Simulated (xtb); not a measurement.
H₆BN, triplet, at a GFN2-xTB geometry of the parent state (a higher spin typed on purpose: for a closed-shell molecule this is an excited state); GFN2-xTB (xtb).

Here is a job for xtb.
```
$ xtb mol.xyz --gfn 2 --chrg 0 --uhf 2 --json

# file mol.xyz
8

B     -0.91491923     0.11210003    -0.01661920
N      0.73087909    -0.08955061     0.01327617
H     -1.31399349    -0.64168266    -0.84737361
H     -1.09154966     1.25500958    -0.29974635
H     -1.29004994    -0.16052617     1.07999077
H      0.93390981    -1.05286399     0.25124010
H      1.12008257     0.53455889     0.70957279
H      1.10004319     0.13185843    -0.90352092
```

The log (banner, timings and long lists left out):

```
   ID    Z sym.   atoms
    1    5 B      1
    2    7 N      2
    3    1 H      3-8

           -------------------------------------------------
          |                Calculation Setup                |
           -------------------------------------------------

           -------------------------------------------------
          |                 G F N 2 - x T B                 |
           -------------------------------------------------

          ...................................................
          :                      SETUP                      :
          :.................................................:
          :  # basis functions                  14          :
          :  # atomic orbitals                  14          :
          :  # shells                           10          :
          :  # electrons                        14          :
          :  max. iterations                   250          :
          :  Hamiltonian                  GFN2-xTB          :
          :  restarted?                      false          :
          :  GBSA solvation                  false          :
          :  PC potential                    false          :
          :  electronic temp.          300.0000000     K    :
          :  accuracy                    1.0000000          :
          :  -> integral cutoff          0.2500000E+02      :
          :  -> integral neglect         0.1000000E-07      :
          :  -> SCF convergence          0.1000000E-05 Eh   :
          :  -> wf. convergence          0.1000000E-03 e    :
          :  Broyden damping             0.4000000          :
          :  net charge                          0          :
          :  unpaired electrons                  2          :
          ...................................................

 iter      E             dE          RMSdq      gap      omega  full diag
   1     -6.7306794 -0.673068E+01  0.894E+00    3.28       0.0  T
   2     -6.9118475 -0.181168E+00  0.428E+00    3.04       1.0  T
   3     -6.9245723 -0.127248E-01  0.243E+00    3.10       1.0  T
   4     -6.9249882 -0.415926E-03  0.531E-01    3.02       1.0  T
   5     -6.9269293 -0.194109E-02  0.256E-01    3.04       1.0  T
   6     -6.9270527 -0.123380E-03  0.140E-01    3.03       1.0  T
   7     -6.9272940 -0.241317E-03  0.130E-02    3.04       2.7  T
   8     -6.9272940  0.752553E-08  0.277E-03    3.04      12.8  T
   9     -6.9272941 -0.696071E-07  0.759E-04    3.04      46.6  T
  10     -6.9272941 -0.482617E-08  0.390E-04    3.04      90.6  T

   *** convergence criteria satisfied after 10 iterations ***

 transition dipole moment (au) for excitation:           7           8
     X       Y       Z
  -0.0102  -0.0809   0.0164  total (au/Debye):    0.083   0.211
 dE (eV)             :   10.600
 oscillator strength :  0.25415E-02

         :::::::::::::::::::::::::::::::::::::::::::::::::::::
         ::                     SUMMARY                     ::
         :::::::::::::::::::::::::::::::::::::::::::::::::::::
         :: total energy              -6.839029323468 Eh    ::
         :: gradient norm              0.265261588617 Eh/a0 ::
         :: HOMO-LUMO gap              3.041266789629 eV    ::
         ::.................................................::
         :: SCC energy                -6.927293877233 Eh    ::
         :: -> isotropic ES            0.032754027484 Eh    ::
         :: -> anisotropic ES          0.002440178117 Eh    ::
         :: -> anisotropic XC          0.004509067928 Eh    ::
         :: -> dispersion             -0.002037014790 Eh    ::
         :: repulsion energy           0.088264553765 Eh    ::
         :: add. restraining           0.000000000000 Eh    ::
         :: total charge              -0.000000000000 e     ::
         :::::::::::::::::::::::::::::::::::::::::::::::::::::

           -------------------------------------------------
          |                Property Printout                |
           -------------------------------------------------

    * Orbital Energies and Occupations

         #    Occupation            Energy/Eh            Energy/eV
      -------------------------------------------------------------
         1        2.0000           -0.5909878             -16.0816
         2        2.0000           -0.5054342             -13.7536
         3        2.0000           -0.5054342             -13.7536
         4        2.0000           -0.4898463             -13.3294
         5        2.0000           -0.4216917             -11.4748
         6        1.5001           -0.3829945             -10.4218
         7        1.4999           -0.3829941             -10.4218
         8        1.0000            0.0065639               0.1786 (HOMO)
         9                          0.1183284               3.2199 (LUMO)
        10                          0.2186107               5.9487
        11                          0.2186107               5.9487
        12                          0.3235016               8.8029
        13                          0.3235019               8.8029
        14                          0.4734961              12.8845
      -------------------------------------------------------------
                  HL-Gap            0.1117645 Eh            3.0413 eV
             Fermi-level           -0.1602741 Eh           -4.3613 eV

     #   Z          covCN         q      C6AA      α(0)
     1   5 B        3.596     0.064    20.879     7.498
     2   7 N        3.383    -0.352    29.053     8.005
     3   1 H        0.931    -0.005     3.152     2.776
     4   1 H        0.931    -0.005     3.152     2.776
     5   1 H        0.931    -0.005     3.152     2.776
     6   1 H        0.860     0.101     1.785     2.093
     7   1 H        0.860     0.101     1.785     2.093
     8   1 H        0.860     0.101     1.785     2.093

 Mol. C6AA /au·bohr⁶  :        370.961639
 Mol. C8AA /au·bohr⁸  :       7473.881717
 Mol. α(0) /au        :         30.110104

Wiberg/Mayer (AO) data.
largest (>0.10) Wiberg bond orders for each atom

 ---------------------------------------------------------------------------
     #   Z sym  total        # sym  WBO       # sym  WBO       # sym  WBO
 ---------------------------------------------------------------------------
     1   5 B    3.029 --     5 H    0.717     3 H    0.717     4 H    0.717
                             2 N    0.652
     2   7 N    3.248 --     8 H    0.861     7 H    0.861     6 H    0.861
                             1 B    0.652
     3   1 H    0.759 --     1 B    0.717
     4   1 H    0.759 --     1 B    0.717
     5   1 H    0.759 --     1 B    0.717
     6   1 H    0.976 --     2 N    0.861
     7   1 H    0.976 --     2 N    0.861
     8   1 H    0.976 --     2 N    0.861
 ---------------------------------------------------------------------------

Topologies differ in total number of bonds
Writing topology from bond orders to xtbtopo.mol

molecular dipole:
                 x           y           z       tot (Debye)
 q only:        0.044      -0.005       0.001
   full:        0.337      -0.041       0.006       0.863
molecular quadrupole (traceless):
                xx          xy          yy          xz          yz          zz
 q only:        0.176      -0.033      -0.086       0.005      -0.001      -0.090
  q+dip:       -0.891       0.165       0.435      -0.024       0.003       0.455
   full:       -0.474       0.088       0.232      -0.013       0.002       0.242

           -------------------------------------------------
          | TOTAL ENERGY               -6.839029323468 Eh   |
          | GRADIENT NORM               0.265261588617 Eh/α |
          | HOMO-LUMO GAP               3.041266789629 eV   |
           -------------------------------------------------

normal termination of xtb
```
